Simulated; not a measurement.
Program: an electronic-structure code.

input.yaml

```yaml
crystal:
  periodic: [false, false, false]
  atoms:
    - { symbol: O, position_ang: [-1.3128, -1.3061, 2.0411] }
    - { symbol: Si, position_ang: [-0.1572, -1.1862, 0.8123] }
    - { symbol: B, position_ang: [0.9853, 0.3194, 1.0745] }
    - { symbol: "N", position_ang: [0.932, 1.5237, 0.1368] }
    - { symbol: C, position_ang: [0.4155, 1.0469, -1.2007] }
    - { symbol: Si, position_ang: [-0.9196, -0.2342, -1.011] }
    - { symbol: H, position_ang: [-1.9586, -1.9606, 1.719] }
    - { symbol: H, position_ang: [0.5901, -2.44, 0.6008] }
    - { symbol: H, position_ang: [1.5538, 0.4735, 2.176] }
    - { symbol: H, position_ang: [1.8038, 1.9505, 0.051] }
    - { symbol: H, position_ang: [0.0017, 1.9133, -1.7386] }
    - { symbol: H, position_ang: [1.2861, 0.6217, -1.729] }
    - { symbol: H, position_ang: [-2.2705, 0.4075, -0.765] }
    - { symbol: H, position_ang: [-0.9625, -1.1587, -2.1383] }
magnetization:
  spin_polarized: true
  initial_magnetization: 1
basis:
  gaussian: { orbitals: def2-SVP }
hamiltonian:
  xc: pbe
neb:
  order_check: false
  images: 7
  f_tol: 0.03
  max_iterations: 8
  final_atoms:
    - { symbol: O, position_ang: [-1.3128, -1.3061, 2.0411] }
    - { symbol: Si, position_ang: [-0.1572, -1.1862, 0.8123] }
    - { symbol: B, position_ang: [-0.97761, -0.99075, -0.89931] }
    - { symbol: "N", position_ang: [-0.90262, -2.1037, -1.94247] }
    - { symbol: C, position_ang: [0.33757, -2.91963, -1.66102] }
    - { symbol: Si, position_ang: [0.63007, -3.12832, 0.16397] }
    - { symbol: H, position_ang: [-1.9586, -1.9606, 1.719] }
    - { symbol: H, position_ang: [0.861, -0.153, 1.07871] }
    - { symbol: H, position_ang: [-1.83748, -0.10082, -1.0693] }
    - { symbol: H, position_ang: [-0.89625, -1.74605, -2.8489] }
    - { symbol: H, position_ang: [0.20604, -3.91353, -2.11498] }
    - { symbol: H, position_ang: [1.17468, -2.37092, -2.12578] }
    - { symbol: H, position_ang: [-0.19623, -4.26604, 0.72968] }
    - { symbol: H, position_ang: [2.04492, -3.28318, 0.48267] }
  initial_path:
    images:
      - { positions_ang: [[-1.3128, -1.3061, 2.0411], [-0.1572, -1.1862, 0.8123], [0.9853, 0.3194, 1.0745], [0.932, 1.5237, 0.1368], [0.4155, 1.0469, -1.2007], [-0.9196, -0.2342, -1.011], [-1.9586, -1.9606, 1.719], [0.5901, -2.44, 0.6008], [1.5538, 0.4735, 2.176], [1.8038, 1.9505, 0.051], [0.0017, 1.9133, -1.7386], [1.2861, 0.6217, -1.729], [-2.2705, 0.4075, -0.765], [-0.9625, -1.1587, -2.1383]] }
      - { positions_ang: [[-1.2887845, -1.3515015, 2.03506354], [-0.13770927, -1.20964064, 0.80497214], [0.98816662, 0.30643279, 1.07594149], [0.91914284, 1.51651063, 0.14733062], [0.40501675, 1.04376259, -1.19249032], [-0.91487625, -0.25335677, -1.00957338], [-1.98712306, -1.78376624, 1.69300344], [0.62300306, -2.45299654, 0.58276048], [1.55735471, 0.4589009, 2.1773091], [1.78571105, 1.95364197, 0.06293672], [-0.01967544, 1.90907668, -1.72311495], [1.27893608, 0.63240502, -1.72560842], [-2.2720638, 0.37104278, -0.75616455], [-0.9499988, -1.16981166, -2.14346591]] }
      - { positions_ang: [[-1.264769, -1.396903, 2.02902708], [-0.11821853, -1.23308128, 0.79764428], [0.99103324, 0.29346559, 1.07738299], [0.90628567, 1.50932126, 0.15786123], [0.3945335, 1.04062518, -1.18428063], [-0.9101525, -0.27251354, -1.00814676], [-2.01564612, -1.60693248, 1.66700689], [0.65590613, -2.46599308, 0.56472096], [1.56090941, 0.44430181, 2.1786182], [1.7676221, 1.95678394, 0.07487344], [-0.04105088, 1.90485336, -1.7076299], [1.27177217, 0.64311003, -1.72221685], [-2.2736276, 0.33458555, -0.74732911], [-0.93749759, -1.18092333, -2.14863182]] }
      - { positions_ang: [[-1.24075351, -1.4423045, 2.02299062], [-0.0987278, -1.25652192, 0.79031642], [0.99389986, 0.28049838, 1.07882448], [0.89342851, 1.50213188, 0.16839185], [0.38405026, 1.03748777, -1.17607095], [-0.90542875, -0.29167031, -1.00672015], [-2.04416917, -1.43009872, 1.64101033], [0.68880919, -2.47898962, 0.54668144], [1.56446412, 0.42970271, 2.1799273], [1.74953315, 1.9599259, 0.08681016], [-0.06242632, 1.90063004, -1.69214486], [1.26460825, 0.65381505, -1.71882527], [-2.2751914, 0.29812833, -0.73849366], [-0.92499639, -1.19203499, -2.15379774]] }
      - { positions_ang: [[-1.21673801, -1.487706, 2.01695416], [-0.07923706, -1.27996257, 0.78298856], [0.99676648, 0.26753118, 1.08026598], [0.88057135, 1.49494251, 0.17892246], [0.37356701, 1.03435036, -1.16786126], [-0.900705, -0.31082708, -1.00529353], [-2.07269223, -1.25326496, 1.61501377], [0.72171226, -2.49198616, 0.52864192], [1.56801882, 0.41510361, 2.1812364], [1.7314442, 1.96306787, 0.09874689], [-0.08380176, 1.89640672, -1.67665981], [1.25744434, 0.66452006, -1.71543369], [-2.2767552, 0.26167111, -0.72965821], [-0.91249519, -1.20314665, -2.15896365]] }
      - { positions_ang: [[-1.24075351, -1.4423045, 2.02299062], [-0.0987278, -1.25652192, 0.79031642], [0.50317236, -0.04703912, 0.58537198], [0.43477351, 0.59528188, -0.35142565], [0.36456776, 0.04585527, -1.29115095], [-0.51801125, -1.01520031, -0.71297765], [-2.04416917, -1.43009872, 1.64101033], [0.75653419, -1.90723962, 0.66615894], [0.71664412, 0.28612271, 1.3686023], [1.07452065, 1.0357884, -0.63816484], [-0.01134132, 0.44392254, -1.78623986], [1.23675325, -0.09433995, -1.81802027], [-1.7566239, -0.87025667, -0.36482366], [-0.17314139, -1.72315499, -1.49855524]] }
      - { positions_ang: [[-1.264769, -1.396903, 2.02902708], [-0.11821853, -1.23308128, 0.79764428], [0.00957824, -0.36160941, 0.09047799], [-0.01102433, -0.30437874, -0.88177377], [0.3555685, -0.94263982, -1.41444063], [-0.1353175, -1.71957354, -0.42066176], [-2.01564612, -1.60693248, 1.66700689], [0.79135613, -1.32249308, 0.80367596], [-0.13473059, 0.15714181, 0.5559682], [0.4175971, 0.10850894, -1.37507656], [0.06111912, -1.00856164, -1.8958199], [1.21606217, -0.85319997, -1.92060685], [-1.2364926, -2.00218445, 1.089e-05], [0.56621241, -2.24316333, -0.83814682]] }
      - { positions_ang: [[-1.2887845, -1.3515015, 2.03506354], [-0.13770927, -1.20964064, 0.80497214], [-0.48401588, -0.67617971, -0.40441601], [-0.45682216, -1.20403937, -1.41212188], [0.34656925, -1.93113491, -1.53773032], [0.24737625, -2.42394677, -0.12834588], [-1.98712306, -1.78376624, 1.69300344], [0.82617806, -0.73774654, 0.94119298], [-0.98610529, 0.0281609, -0.2566659], [-0.23932645, -0.81877053, -2.11198828], [0.13357956, -2.46104582, -2.00539995], [1.19537108, -1.61205998, -2.02319342], [-0.7163613, -3.13411222, 0.36484545], [1.3055662, -2.76317166, -0.17773841]] }
      - { positions_ang: [[-1.3128, -1.3061, 2.0411], [-0.1572, -1.1862, 0.8123], [-0.97761, -0.99075, -0.89931], [-0.90262, -2.1037, -1.94247], [0.33757, -2.91963, -1.66102], [0.63007, -3.12832, 0.16397], [-1.9586, -1.9606, 1.719], [0.861, -0.153, 1.07871], [-1.83748, -0.10082, -1.0693], [-0.89625, -1.74605, -2.8489], [0.20604, -3.91353, -2.11498], [1.17468, -2.37092, -2.12578], [-0.19623, -4.26604, 0.72968], [2.04492, -3.28318, 0.48267]] }
```

Run as:

```bash
$ dft run input.yaml --threads 2 --pin off --max-ram 3072MiB --backend cpu --events-out ev --progress --plain --runs-dir out
```

Task: Does this input run?

Result: The program refused the input.

```
Error: a molecule whose nuclei and cores have a total charge of 62 cannot have a net charge of 0 together with 1 unpaired electrons
```

Timing: the PBE/def2-SVP path search behind this (14 atoms in its input) lasted 0.05 s of wall time on 2 threads of Arm Neoverse N1. The host was shared with other jobs. The program was a development build.
